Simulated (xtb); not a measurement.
Al2Cl2F4, singlet, from a rough starting geometry (GFN-xTB shapes and energies of metal compounds can be far from the true ones); GFN2-xTB (xtb).

Here is a job for xtb.
```
$ xtb mol.xyz --gfn 2 --opt vtight --json

# file mol.xyz
8

Al     1.41834118     0.01387967     0.05077881
Al    -1.45017060     0.00977627    -0.03312580
Cl     0.01966690     1.60396166    -0.01263454
F      2.23165494    -0.04897378     1.49894040
F      2.25756862    -0.00394100    -1.47594274
Cl     0.02926032    -1.60137002     0.02648060
F     -2.23434430     0.01558738     1.43688151
F     -2.20896258     0.01002301    -1.42082868
```

Output, abridged:

```
   ID    Z sym.   atoms
    1   13 Al     1, 2
    2   17 Cl     3, 6
    3    9 F      4, 5, 7, 8

           -------------------------------------------------
          |                Calculation Setup                |
           -------------------------------------------------

           -------------------------------------------------
          |                 G F N 2 - x T B                 |
           -------------------------------------------------

          ...................................................
          :                      SETUP                      :
          :.................................................:
          :  # basis functions                  56          :
          :  # atomic orbitals                  52          :
          :  # shells                           20          :
          :  # electrons                        48          :
          :  max. iterations                   250          :
          :  Hamiltonian                  GFN2-xTB          :
          :  restarted?                      false          :
          :  GBSA solvation                  false          :
          :  PC potential                    false          :
          :  electronic temp.          300.0000000     K    :
          :  accuracy                    1.0000000          :
          :  -> integral cutoff          0.2500000E+02      :
          :  -> integral neglect         0.1000000E-07      :
          :  -> SCF convergence          0.1000000E-05 Eh   :
          :  -> wf. convergence          0.1000000E-03 e    :
          :  Broyden damping             0.4000000          :
          :  net charge                          0          :
          :  unpaired electrons                  0          :
          ...................................................

 iter      E             dE          RMSdq      gap      omega  full diag
   1    -30.6410499 -0.306410E+02  0.169E+01    8.42       0.0  T
   2    -30.7298357 -0.887858E-01  0.106E+01    8.60       1.0  T
   3    -30.7286796  0.115611E-02  0.451E+00    8.16       1.0  T
   4    -30.7548445 -0.261649E-01  0.196E+00    8.63       1.0  T
   5    -30.7605603 -0.571578E-02  0.655E-01    8.88       1.0  T
   6    -30.7604977  0.626149E-04  0.263E-01    8.81       1.0  T
   7    -30.7606069 -0.109230E-03  0.212E-01    8.89       1.0  T
   8    -30.7606731 -0.662039E-04  0.596E-02    8.86       1.0  T
   9    -30.7606845 -0.114124E-04  0.259E-02    8.84       1.4  T
  10    -30.7606853 -0.735994E-06  0.110E-02    8.85       3.2  T
  11    -30.7606850  0.286362E-06  0.128E-02    8.84       2.8  T
  12    -30.7606855 -0.542757E-06  0.285E-03    8.85      12.4  T
  13    -30.7606855 -0.233030E-09  0.102E-03    8.85      34.7  T
  14    -30.7606855 -0.407663E-08  0.290E-04    8.85     121.8  T
  15    -30.7606855 -0.127642E-09  0.166E-04    8.85     212.8  T

   *** convergence criteria satisfied after 15 iterations ***

         :::::::::::::::::::::::::::::::::::::::::::::::::::::
         ::                     SUMMARY                     ::
         :::::::::::::::::::::::::::::::::::::::::::::::::::::
         :: total energy             -30.686976725450 Eh    ::
         :: gradient norm              0.079265937334 Eh/a0 ::
         :: HOMO-LUMO gap              8.847622180368 eV    ::
         ::.................................................::
         :: SCC energy               -30.760678664014 Eh    ::
         :: -> isotropic ES            0.151924211794 Eh    ::
         :: -> anisotropic ES          0.005023169787 Eh    ::
         :: -> anisotropic XC         -0.001296869366 Eh    ::
         :: -> dispersion             -0.007210828963 Eh    ::
         :: repulsion energy           0.073701938564 Eh    ::
         :: add. restraining           0.000000000000 Eh    ::
         :: total charge               0.000000000000 e     ::
         :::::::::::::::::::::::::::::::::::::::::::::::::::::

      -----------------------------------------------------------
     |                   =====================                   |
     |                        A N C O P T                        |
     |                   =====================                   |
     |               Approximate Normal Coordinate               |
     |                Rational Function Optimizer                |
      -----------------------------------------------------------
      -----------------------------------------------------------
     |                   =====================                   |
     |                        A N C O P T                        |
     |                   =====================                   |
     |               Approximate Normal Coordinate               |
     |                Rational Function Optimizer                |
      -----------------------------------------------------------

          ...................................................
          :                      SETUP                      :
          :.................................................:
          :   optimization level         verytight          :
          :   max. optcycles                   200          :
          :   ANC micro-cycles                  20          :
          :   degrees of freedom                18          :
          :.................................................:
          :   RF solver                   davidson          :
          :   write xtbopt.log                true          :
          :   linear?                        false          :
          :   energy convergence         0.1000000E-06 Eh   :
          :   grad. convergence          0.2000000E-03 Eh/α :
          :   maxmium RF displ.          1.0000000          :
          :   Hlow (freq-cutoff)         0.1000000E-01      :
          :   Hmax (freq-cutoff)         5.0000000          :
          :   S6 in model hess.         20.0000000          :
[...]
 * total energy  :   -30.6869767 Eh     change       -0.9841017E-10 Eh
 * total energy  :   -30.6913297 Eh     change       -0.4353000E-02 Eh
 * total energy  :   -30.6938625 Eh     change       -0.2532743E-02 Eh
 * total energy  :   -30.6939887 Eh     change       -0.1262342E-03 Eh
 * total energy  :   -30.6939997 Eh     change       -0.1103132E-04 Eh
 * total energy  :   -30.6940020 Eh     change       -0.2286646E-05 Eh
 * total energy  :   -30.6940032 Eh     change       -0.1207956E-05 Eh
 * total energy  :   -30.6940033 Eh     change       -0.9509465E-07 Eh
   *** GEOMETRY OPTIMIZATION CONVERGED AFTER 8 ITERATIONS ***
[...]
         ::                     SUMMARY                     ::
         :::::::::::::::::::::::::::::::::::::::::::::::::::::
         :: total energy             -30.694003323998 Eh    ::
         :: gradient norm              0.000183786638 Eh/a0 ::
         :: HOMO-LUMO gap              8.818268024476 eV    ::
         ::.................................................::
         :: SCC energy               -30.770050385583 Eh    ::
         :: -> isotropic ES            0.149181426974 Eh    ::
         :: -> anisotropic ES          0.004678601313 Eh    ::
         :: -> anisotropic XC         -0.001514908643 Eh    ::
         :: -> dispersion             -0.007204288077 Eh    ::
         :: repulsion energy           0.076047061585 Eh    ::
         :: add. restraining           0.000000000000 Eh    ::
         :: total charge              -0.000000000000 e     ::
         :::::::::::::::::::::::::::::::::::::::::::::::::::::

           -------------------------------------------------
          |                Property Printout                |
           -------------------------------------------------

    * Orbital Energies and Occupations

         #    Occupation            Energy/Eh            Energy/eV
      -------------------------------------------------------------
         1        2.0000           -1.1073685             -30.1330
       ...           ...                  ...                  ...
        12        2.0000           -0.5351893             -14.5632
        13        2.0000           -0.5351430             -14.5620
        14        2.0000           -0.5319141             -14.4741
        15        2.0000           -0.5305069             -14.4358
        16        2.0000           -0.5279392             -14.3660
        17        2.0000           -0.5242564             -14.2657
        18        2.0000           -0.5216408             -14.1946
        19        2.0000           -0.5197934             -14.1443
        20        2.0000           -0.5164872             -14.0543
        21        2.0000           -0.5141624             -13.9911
        22        2.0000           -0.5063545             -13.7786
        23        2.0000           -0.5037394             -13.7074
        24        2.0000           -0.4972213             -13.5301 (HOMO)
        25                         -0.1731559              -4.7118 (LUMO)
        26                         -0.1519268              -4.1341
        27                         -0.1495459              -4.0694
        28                         -0.1404074              -3.8207
        29                         -0.1179955              -3.2108
        30                         -0.1042768              -2.8375
        31                         -0.0908320              -2.4717
        32                         -0.0861520              -2.3443
        33                         -0.0735848              -2.0023
        34                         -0.0668253              -1.8184
        35                         -0.0663214              -1.8047
       ...                                ...                  ...
        52                          1.2059863              32.8166
      -------------------------------------------------------------
                  HL-Gap            0.3240654 Eh            8.8183 eV
             Fermi-level           -0.3351886 Eh           -9.1209 eV

     #   Z          covCN         q      C6AA      α(0)
     1  13 Al       3.492     0.495    90.620    19.398
     2  13 Al       3.492     0.495    90.620    19.398
     3  17 Cl       1.542     0.033    98.243    15.164
     4   9 F        0.672    -0.264    11.938     4.079
     5   9 F        0.672    -0.264    11.939     4.079
     6  17 Cl       1.542     0.033    98.242    15.164
     7   9 F        0.672    -0.264    11.938     4.079
     8   9 F        0.672    -0.264    11.938     4.079

 Mol. C6AA /au·bohr⁶  :       2643.306470
 Mol. C8AA /au·bohr⁸  :     132160.003173
 Mol. α(0) /au        :         85.439848

Wiberg/Mayer (AO) data.
largest (>0.10) Wiberg bond orders for each atom

 ---------------------------------------------------------------------------
     #   Z sym  total        # sym  WBO       # sym  WBO       # sym  WBO
 ---------------------------------------------------------------------------
     1  13 Al   4.026 --     4 F    1.188     5 F    1.188     3 Cl   0.760
                             6 Cl   0.759     2 Al   0.113
     2  13 Al   4.026 --     8 F    1.189     7 F    1.188     6 Cl   0.760
                             3 Cl   0.759     1 Al   0.113
     3  17 Cl   1.713 --     1 Al   0.760     2 Al   0.759
     4   9 F    1.284 --     1 Al   1.188
     5   9 F    1.284 --     1 Al   1.188
     6  17 Cl   1.713 --     2 Al   0.760     1 Al   0.759
     7   9 F    1.284 --     2 Al   1.188
     8   9 F    1.284 --     2 Al   1.189
 ---------------------------------------------------------------------------

Topologies differ in total number of bonds
Writing topology from bond orders to xtbtopo.mol

molecular dipole:
                 x           y           z       tot (Debye)
 q only:       -0.001      -0.000      -0.003
   full:       -0.001      -0.000      -0.003       0.008
molecular quadrupole (traceless):
                xx          xy          yy          xz          yz          zz
 q only:       -7.803       0.111      10.228      -0.033      -0.005      -2.425
  q+dip:      -11.187       0.144      12.274      -0.063      -0.005      -1.087
   full:       -7.134       0.128      13.485      -0.003      -0.007      -6.351

optimized geometry written to: xtbopt.xyz

           -------------------------------------------------
          | TOTAL ENERGY              -30.694003323998 Eh   |
          | GRADIENT NORM               0.000183786638 Eh/α |
          | HOMO-LUMO GAP               8.818268024476 eV   |
           -------------------------------------------------
```
